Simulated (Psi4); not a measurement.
Intermolecular potential of ClF ··· H3B (SMILES FCl and B). Monomers: optimised at B3LYP-D3(BJ) (def2-TZVP), held rigid. Orientation: a higher rigid-body minimum at GFN2-xTB (searched outside a hard wall at short contacts). R is the distance of the centres of mass, along which the second monomer moves. The shortest distances reach bonding range, where SAPT0 and rigid monomers are unreliable.

Geometry at R = 2.59 Å (first 2 atoms: monomer A):
```
6

F      0.8205     0.0000     0.0000
Cl    -0.8205     0.0000     0.0000
B     -1.7892    -1.8204    -1.0063
H     -1.7923    -1.2891    -2.0703
H     -0.8848    -2.5285    -0.6978
H     -2.6904    -1.6437    -0.2507
```

Computed with SAPT0/jun-cc-pVDZ, frozen core in Psi4.

Components in kcal/mol:

| R / Å | electrostatics | exchange | induction | dispersion | total |
|---|---|---|---|---|---|
| 1.99 | -81.58 | 212.45 | -81.80 | -22.28 | 26.80 |
| 2.20 | -45.25 | 116.87 | -45.21 | -14.28 | 12.13 |
| 2.38 | -26.27 | 68.46 | -25.93 | -9.70 | 6.56 |
| 2.59 | -13.41 | 35.80 | -13.09 | -6.18 | 3.13 |
| 2.78 | -7.08 | 19.55 | -6.91 | -4.13 | 1.43 |
| 2.97 | -3.64 | 10.53 | -3.61 | -2.78 | 0.50 |
| 3.31 | -1.02 | 3.40 | -1.13 | -1.41 | -0.16 |
| 3.60 | -0.28 | 1.27 | -0.43 | -0.81 | -0.25 |
| 4.08 | 0.07 | 0.24 | -0.10 | -0.35 | -0.14 |
| 4.81 | 0.11 | 0.02 | -0.01 | -0.11 | 0.00 |
| 5.75 | 0.07 | 0.00 | 0.00 | -0.04 | 0.03 |
| 7.09 | 0.03 | 0.00 | 0.00 | -0.01 | 0.02 |
